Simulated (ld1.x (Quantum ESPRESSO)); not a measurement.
**LDA (PZ) PAW dataset for cadmium (Cd), scalar-relativistic all-electron reference.**

ld1.x (Quantum ESPRESSO) 7.5 was run on this input:

```
&input
   title='Cd', zed=48., rel=1, dft='PZ', iswitch=3,
   config='[Kr] 4d9 5s0 5p0',
   nld=3, rlderiv=2.00, eminld=-10.0, emaxld=5.0, deld=0.04
 /
 &inputp
   pseudotype=3, lpaw=.true., tm=.true., lloc=-1, rcloc=1.70,
   nlcc=.true., new_core_ps=.true.,
   which_augfun='PSQ', rmatch_augfun=0.75,
   file_pseudopw='Cd.UPF', file_wfcaegen='ae.wfc', file_wfcncgen='nc.wfc', file_beta='beta', file_chi='chi', file_wfcusgen='us.wfc'
 /
6
5S  1  0   0.00   0.00  1.15  1.55  0.0
5S  1  0   0.00  -0.60  1.15  1.55  0.0
4P  2  1   6.00   0.00  1.40  1.85  0.0
5P  3  1   0.00   0.00  1.40  1.85  0.0
4D  3  2   9.00   0.00  1.00  1.10  0.0
4D  3  2   0.00  -1.55  1.00  1.10  0.0
 &test
   configts(1)='4p6 4d9 5s0 5p0'
 /
```

Command:

```bash
ld1.x < Cd.in > Cd.out
```

The program printed (shortened: banner, matrices, multipoles, cross overlaps and the repeated all-electron block are left out):

```
Program LD1 v.7.5
     --------------------------- All-electron run ----------------------------

     Cd
     scalar relativistic calculation

     atomic number is 48.00
     dft =PZ   lsd =0 sic =0 latt =0  beta=0.20 tr2=1.0E-14
     Exchange-correlation= PZ
                           (   1   1   0   0   0   0   0)
     mesh =1239 r(mesh) =  99.86297 a.u. xmin = -7.00 dx = 0.01250
     1 Ry =  13.60569312 eV, c = 137.03599908

     n l     nl                  e(Ry)          e(Ha)          e(eV)
     1 0     1S 1( 2.00)     -1949.9032      -974.9516    -26529.7842
     2 0     2S 1( 2.00)      -291.8222      -145.9111     -3970.4434
     2 1     2P 1( 6.00)      -262.2906      -131.1453     -3568.6449
     3 0     3S 1( 2.00)       -56.5127       -28.2563      -768.8944
     3 1     3P 1( 6.00)       -46.8247       -23.4123      -637.0820
     4 0     4S 1( 2.00)       -10.3942        -5.1971      -141.4207
     4 1     4P 1( 6.00)        -7.5225        -3.7612      -102.3483
     3 2     3D 1(10.00)       -31.6160       -15.8080      -430.1572
     4 2     4D 1( 9.00)        -3.3849        -1.6925       -46.0546
     5 0     5S 1( 0.00)        -2.3951        -1.1975       -32.5864
     5 1     5P 1( 0.00)        -1.7880        -0.8940       -24.3269

     final scf error:  3.0E-15 reached in  26 iterations

     Etot =  -11174.412074 Ry,   -5587.206037 Ha, -152035.621508 eV

     Ekin =   11625.142635 Ry,    5812.571317 Ha,  158168.123200 eV
     Encl =  -26910.638297 Ry,  -13455.319149 Ha, -366137.886415 eV
     Eh   =    4407.313396 Ry,    2203.656698 Ha,   59964.553563 eV
     Exc  =    -296.229808 Ry,    -148.114904 Ha,   -4030.411855 eV

     normalization and overlap integrals

     s(1S/1S) =  1.000000  <r> =   0.0304  <r2> =    0.0013  r(max) =   0.0198
     s(2S/2S) =  1.000000  <r> =   0.1318  <r2> =    0.0205  r(max) =   0.1112
     s(2P/2P) =  1.000000  <r> =   0.1149  <r2> =    0.0161  r(max) =   0.0888
     s(3S/3S) =  1.000000  <r> =   0.3589  <r2> =    0.1474  r(max) =   0.3259
     s(3P/3P) =  1.000000  <r> =   0.3575  <r2> =    0.1484  r(max) =   0.3178
     s(4S/4S) =  1.000000  <r> =   0.8752  <r2> =    0.8676  r(max) =   0.7916
     s(4P/4P) =  1.000000  <r> =   0.9519  <r2> =    1.0366  r(max) =   0.8427
     s(3D/3D) =  1.000000  <r> =   0.3349  <r2> =    0.1335  r(max) =   0.2668
     s(4D/4D) =  1.000000  <r> =   1.1987  <r2> =    1.7005  r(max) =   0.9669
     s(5S/5S) =  1.000000  <r> =   2.2500  <r2> =    5.6681  r(max) =   2.0214
     s(5P/5P) =  1.000000  <r> =   2.6238  <r2> =    7.7301  r(max) =   2.3486

     ------------------------ End of All-electron run ------------------------

     --------------------- Generating PAW atomic setup --------------------

      Generating local potential from pseudized AE potential:
      Matching radius rcloc =   1.7000

      Local pseudo, rcloc= 1.697 Estimated cut-off energy=     8.07 Ry

      Computing core charge for nlcc:

       r > 0.59 : true rho core
      Core charge pseudized with two Bessel functions
      Integrated core pseudo-charge :  17.26
      Wfc-us  5S rcutus= 1.535  Estimated cut-off energy=    49.01 Ry
      Wfc-us  5S rcutus= 1.535  Estimated cut-off energy=    50.72 Ry
      Wfc-us  4P rcutus= 1.829  Estimated cut-off energy=    26.48 Ry
      Wfc-us  5P rcutus= 1.829  Estimated cut-off energy=    20.47 Ry
      Wfc-us  4D rcutus= 1.109  Estimated cut-off energy=    91.68 Ry
      Wfc-us  4D rcutus= 1.109  Estimated cut-off energy=    96.24 Ry

     Required augmentation: PSQ   radius:    0.750000

     Q pseudized with Bessel functions
     Expected ecutrho=     671.4740 due to l1=  2   l2=  2

     Estimated PAW energy = -518.069302 Ryd

     ------------------- End of pseudopotential generation -------------------

     Computing logarithmic derivative in   2.00886

       Warning: n=1, l=0 expected 0 nodes, found 1
       Setting wfc to zero for this iteration
       (This warning will only be printed once per wavefunction)

       Zero norm: self consistency problem; state:  3 (l=  0, j=0.0)
     Computing logarithmic derivative in   2.00886
     Computing the partial wave expansion
     R is outside the sphere for l=    0 j= 0.00
     R is outside the sphere for l=    0 j= 0.00
     R is outside the sphere for l=    1 j= 0.00
     R is outside the sphere for l=    1 j= 0.00
     R is outside the sphere for l=    2 j= 0.00
     R is outside the sphere for l=    2 j= 0.00

     ---------------------- Testing the pseudopotential ----------------------

     Cd
     scalar relativistic calculation

     atomic number is 48.00   valence charge is 18.00
     dft = SLA  PZ   NOGX NOGC   lsd =0 sic =0 latt =0  beta=0.20 tr2=1.0E-14
     mesh =1239 r(mesh) =  99.86297 xmin = -7.00 dx = 0.01250

     n l     nl             e AE (Ry)        e PS (Ry)    De AE-PS (Ry)
     2 1     4P   1( 6.00)       -7.52246       -7.52247        0.00001
     3 2     4D   1( 9.00)       -3.38495       -3.38496        0.00001
     1 0     5S   1( 0.00)       -2.39505       -2.39505        0.00000
     3 1     5P   1( 0.00)       -1.78799       -1.78799        0.00000

     eps = 1.4E-16  iter =  4

     Etot =  -11174.412074 Ry,   -5587.206037 Ha, -152035.621508 eV
     Etotps =  -518.069342 Ry,    -259.034671 Ha,   -7048.692490 eV

     Ekin =     367.993421 Ry,     183.996711 Ha,    5006.805564 eV
     Encl =    -775.225253 Ry,    -387.612627 Ha,  -10547.476900 eV
     Ehrt =     185.392276 Ry,      92.696138 Ha,    2522.390417 eV
     Ecxc =    -296.229787 Ry,    -148.114893 Ha,   -4030.411572 eV
     (Ecc =     -72.269765 Ry,     -36.134883 Ha,    -983.280249 eV)

     ---------------------- End of pseudopotential test ----------------------
```

Note: ghost state, extra bound levels that the all-electron valence spectrum of the same l lacks: s at -142.3 eV. A true bound ghost makes a file unfit for plane-wave use.

Generation and configuration tests took about 1.6 s on one core of a shared server CPU.

Transferability test of the new file with ld1.x, input:

```
&input
   title='Cd', zed=48., rel=1, dft='PZ', iswitch=2,
   config='[Kr] 4d9 5s0 5p0'
 /
 &test
   file_pseudo='Cd.UPF', nconf=10,
   configts(1)='4p6 4d9 5s0 5p0',
   configts(2)='4p6 4d10 5s2 5p0',
   configts(3)='4p6 4d10 5s1 5p0',
   configts(4)='4p6 4d10 5s0 5p0',
   configts(5)='4p5 4d10 5s2 5p0',
   configts(6)='4p6 4d10 5s1.5 5p0',
   configts(7)='4p6 4d10 5s1 5p1',
   configts(8)='4p6 4d10 5s0 5p1',
   configts(9)='4p6 4d9 5s0 5p0', lsdts(9)=1,
   configts(10)='4p6 4d10 5s1 5p0', lsdts(10)=1
 /
```

```bash
ld1.x < Cd.test.in > Cd.test.out
```

Pseudopotential blocks of its output, shortened (energy terms left out; the distinct warnings before each block abridged to one line each):

```
     Warning: n=1, l=0 expected 0 nodes, found 1
     ---------------------- Testing the pseudopotential ----------------------

     n l     nl             e AE (Ry)        e PS (Ry)    De AE-PS (Ry)
     2 1     4P   1( 6.00)       -7.52246       -7.52247        0.00001
     3 2     4D   1( 9.00)       -3.38495       -3.38496        0.00001
     1 0     5S   1( 0.00)       -2.39505       -2.39505        0.00000
     3 1     5P   1( 0.00)       -1.78799       -1.78799        0.00000

     eps = 1.4E-16  iter =  4

     Etot =  -11174.412074 Ry,   -5587.206037 Ha, -152035.621508 eV
     Etotps =  -518.069343 Ry,    -259.034671 Ha,   -7048.692490 eV

     ---------------------- End of pseudopotential test ----------------------
```

The test run then stopped with an error in new_paw_hamiltonian: “negative rho”.
